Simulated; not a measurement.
Born–Oppenheimer molecular dynamics of H2Se + H4N (8 atoms, charge 1, multiplicity 1). It starts from a relaxed structure.

All numbers below come from RKS PBE-D4/def2-SVP.

| Quantity | Value |
| --- | --- |
| ensemble | NVE (velocity Verlet) |
| time step | 0.5 fs |
| steps asked | 150 |
| starting velocities drawn for | 700 K |
| seed | 162136 |

First frame:

```xyz
8
Properties=species:S:1:pos:R:3
N 0.015 0.234 -1.295
H -0.465 1.144 -1.412
H 0.163 0.018 -0.228
H 0.934 0.273 -1.769
H -0.559 -0.509 -1.731
Se 0.616 -0.437 1.898
H -0.199 0.673 2.458
H -0.505 -1.396 2.080
```

Question: What does the run give?

Answer: All steps were run.

| Item | Value |
| --- | --- |
| steps done | 150 |
| time covered | 75 fs |
| mean temperature over the second half | 357 K |
| spread of the potential energy over the second half | 11.7 meV per atom |
| mean potential energy of the second half above the start | 33.5 meV per atom |

The conserved energy stayed within 0.46 meV per atom of its start (net change 0.28 meV per atom), so the integration is sound. The temperature averaged 0.51 of the 700 K drawn at the start: a run that starts near a minimum puts about half its kinetic energy into the potential. A run of 0.075 ps of so small a system gives no equilibrium averages. Limits of this set-up: the dipole of an ion depends on the origin.

Question: What happens to the structure?

Answer: The same pairs are bonded in the first frame and the last. Pairs count as bonded within 1.25 times the sum of covalent radii (0.12 Å more for H–H). Another seed would give other details.

Question: How do temperature and energy run in time?

Answer: 
| time (fs) | T (K) | potential energy less start (eV) | conserved less start (meV/atom) |
| --- | --- | --- | --- |
| 0.0 | 700 | 0.000 | 0.00 |
| 3.5 | 204 | 0.388 | 0.43 |
| 7.0 | 355 | 0.269 | 0.24 |
| 10.5 | 446 | 0.199 | 0.26 |
| 14.0 | 390 | 0.242 | 0.18 |
| 17.5 | 173 | 0.412 | 0.44 |
| 21.0 | 569 | 0.102 | 0.07 |
| 24.5 | 171 | 0.414 | 0.39 |
| 28.0 | 348 | 0.274 | 0.20 |
| 31.5 | 345 | 0.278 | 0.32 |
| 35.0 | 360 | 0.265 | 0.17 |
| 38.5 | 204 | 0.388 | 0.37 |
| 42.0 | 475 | 0.176 | 0.14 |
| 45.5 | 177 | 0.409 | 0.35 |
| 49.0 | 442 | 0.201 | 0.13 |
| 52.5 | 371 | 0.257 | 0.31 |
| 56.0 | 283 | 0.325 | 0.22 |
| 59.5 | 318 | 0.298 | 0.28 |
| 63.0 | 522 | 0.140 | 0.17 |
| 66.5 | 242 | 0.358 | 0.35 |
| 70.0 | 412 | 0.225 | 0.18 |
| 73.5 | 460 | 0.188 | 0.24 |

Run time: 2.9 min on 1 thread of Arm Neoverse V1 (shared host), peak memory 0.096 GiB.
